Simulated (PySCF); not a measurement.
Species: [OsCp(CO)2(N2)]+, C7H5N2O2Os (charge +1 and singlet state).
Bonds: Os1–C2, Os1–C3, Os1–C4, Os1–C5, Os1–C6, Os1–C12, Os1–C14, Os1–N16, C2–C3, C2–C6, C3–C4, C4–C5, C5–C6, C12–O13, C14–O15, N16–N17. Hydrogens: H7 on C2; H8 on C3; H9 on C4; H10 on C5; H11 on C6.

Level of theory: PBE0-D3(BJ)/def2-SVP geometry optimisation, gas phase, def2 core potentials past Kr in PySCF 2.14.0.

Q: List the bond lengths, angles and torsions at this level.

A: 
```
                  bond  length (Å)
        Os1–C2, Os1–C4       2.267
                Os1–C3       2.284
                Os1–C5       2.220
                Os1–C6       2.230
      Os1–C12, Os1–C14       1.924
               Os1–N16       2.019
          C2–C3, C2–C6       1.433
C2–H7 and 4 like bonds       1.090
          C3–C4, C5–C6       1.421
                 C4–C5       1.443
      C12–O13, C14–O15       1.135
               N16–N17       1.104
```

Bonds in one row agree within 0.01 Å and their mean is given. A selection of angles:
```
      angle  degrees
  C2–Os1–C3     36.7
  C2–Os1–C4     61.6
 C2–Os1–C12    103.8
 C2–Os1–C14    156.5
 C2–Os1–N16    106.5
  C3–Os1–C4     36.3
 C3–Os1–C12    139.5
 C3–Os1–C14    129.3
 C3–Os1–N16     93.9
 C4–Os1–C12    152.6
 C4–Os1–C14     97.4
 C4–Os1–N16    115.0
 C5–Os1–C12    115.9
 C5–Os1–C14     94.8
 C5–Os1–N16    152.3
 C6–Os1–C12     92.1
 C6–Os1–C14    125.6
 C6–Os1–N16    142.9
C12–Os1–C14     90.7
C12–Os1–N16     90.9
  Os1–C2–C3     72.4
  Os1–C2–C6     70.1
   C3–C2–C6    107.1
   C2–C3–C4    109.1
  Os1–C5–C4     73.2
Os1–C12–O13    175.6
Os1–N16–N17    176.9
```

Torsions: C2–Os1–C4–C3 -36° (synclinal); C2–Os1–C5–C4 -79° (synclinal). The mirror-image conformer, all signs reversed, is as good.

The 5 C–C bonds span 1.418 Å (C3–C4) to 1.443 Å (C4–C5), a spread of 0.025 Å. Os1 (osmium bonded to 7 C and N) has angles from 36.3° to 156.5°. The 7 C–Os bonds span 1.922 Å (Os1–C12) to 2.284 Å (Os1–C3), a spread of 0.362 Å.

Point group: C1 (no symmetry element, even within 0.4 Å). Whether it is a minimum is left open (no frequencies).

The PBE0-D3(BJ)/def2-SVP geometry optimisation behind this (17 atoms in its input) took 8.4 min of wall time on one thread of Arm Neoverse V1, with a peak memory of 1.1 GiB. The host was shared, so the time is rough.
